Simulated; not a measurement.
The numbers below are computed, except where a source is named.
All-electron atom: U II in [Rn] 5f3 7s1 6f1 (not the ground configuration). Level of theory: scalar-relativistic Kohn-Sham, BLYP, spin-unpolarised, spherical densities, finite nucleus; Fermi nuclear charge, rms radius 5.8571 fm (a radial shooting solver on a logarithmic mesh with Libxc functionals).

Radial electron density D(r) = 4 pi r^2 rho(r):

```
   r/bohr * D(r) (the largest magnitude, 180, reaches the edge; | marks zero)
 0.003609 |                           *
 0.005091 |                                  *
 0.007124 |                                       *
  0.01005 |                                       *
  0.01418 |                                    *
  0.01999 |                                    *
   0.0282 |                                            *
  0.03978 |                                                      *
  0.05612 |                                                 *
  0.07853 |                                           *
   0.1108 |                                                    *
   0.1563 |                                          *
   0.2204 |                                *
   0.3109 |                                     *
   0.4386 |                    *
   0.6186 |           *
   0.8657 |        *
    1.221 |   *
    1.722 | *
     2.43 |*
    3.427 *
    4.834 *
    6.819 *
    9.542 *
    13.46 *
    18.99 *
```

D(r) has 4 maxima, at r = 0.00856, 0.0424, 0.118, 0.292 bohr, and minima at 0.0173, 0.0748, 0.208 bohr, inside which lie 1.84, 10.85, 30.07 electrons.

Run time: the run behind this took 0.26 s of wall time on one thread (processor not recorded).
